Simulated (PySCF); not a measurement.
Work out the structure from these simulated measurements.

Formula: C2H10N2Si.

* XPS: Si2p3/2 106.6, C1s 291.5 (×2), N1s 404.2 (×2), Si1s 1846.6 eV [ΔSCF SCAN, pcX-2 on the ionised atom, pcseg-1 elsewhere, spin-free X2C, 2p3/2 from a spin–orbit splitting computed afterwards within the 2p shell]
* 13C NMR: chemical shifts (computed TMS as zero) by class: 30.8 (2 C) ppm [GIAO KT2/pcSseg-1]
* UV, strongest line: among the 10 lowest singlet transitions: S5 at 7.28 eV (170 nm, f = 0.050) [TDDFT CAM-B3LYP/def2-SVPD]
* 1H NMR: chemical shifts (computed TMS as zero) by class: 5.01 (2 H), 2.74 (6 H), -0.11 (2 H) ppm [GIAO KT2/pcSseg-1]
* Triplet: lowest triplet excitation (Tamm–Dancoff): 5.86 eV [TDA CAM-B3LYP/def2-SVPD]
* Rotational structure: rotational constants A, B, C: 7.323, 2.142, 1.807 GHz [PBE0-D3(BJ)/def2-SVP]

Electronic properties: PySCF, gas phase, density fitting. Levels stand in brackets. The structure is a single PBE0-D3(BJ)/def2-SVP conformer in the gas phase; no vibrational or solvent corrections. Each NMR value is the plain mean over a class of atoms that symmetry, rotation or inversion makes alike.

Problem. Propose a structure and show how it fits.

Solution. 2 carbons fall into 1 class: carbon bonded to N and 3 H (30.8 ppm, 2 C, up to 2.2 ppm apart in this geometry). Hydrogen classes from least to most shielded: 2 H on a silicon bonded to 2 N and 2 H (5.01 ppm), 6 H on 2 like atoms (carbon bonded to N and 3 H) (2.74 ppm), 2 H on 2 like atoms (nitrogen bonded to C, Si and H) (-0.11 ppm). The core levels belong to: Si2p3/2 106.6 eV, silicon bonded to 2 N and 2 H; C1s 291.5 eV, carbon bonded to N and 3 H; N1s 404.2 eV, nitrogen bonded to C, Si and H; Si1s 1846.6 eV, silicon bonded to 2 N and 2 H. One atom of each topological class was ionised and stands for its class. The optimised geometry has point group C1 and is an asymmetric top. Structure: `[H][Si]([H])(NC)NC` (SiH2(NHMe)2). Computed isomers that give other values at the same levels: `CCN[SiH2]N` (rotational constant A: 11.940 GHz; this holds for the one conformer computed); `CN(C)[SiH2]N` (core binding energies: Si2p3/2 106.7, C1s 291.3 (×2), N1s 404.0, N1s 404.5, Si1s 1846.6 eV); `CC[SiH](N)N` (rotational constant A: 5.554 GHz; this holds for the one conformer computed). The assignments are read from this structure; whether some other isomer fits the data as well wasn't checked.

Timing: 7 timed runs behind this (inputs of 15 atoms) took 29 s to 2 min of wall time each (median 53 s), on one thread of Arm Neoverse N1 (where recorded). Among them: KT2/pcSseg-1 NMR shielding, 29 s; TDDFT CAM-B3LYP/def2-SVPD, 53 s; PBE0-D3(BJ)/def2-SVP geometry optimisation (3 runs), 70 s to 2 min each. The times give a sense of scale, and aren't a controlled comparison. Some hosts were shared, so the times are rough.
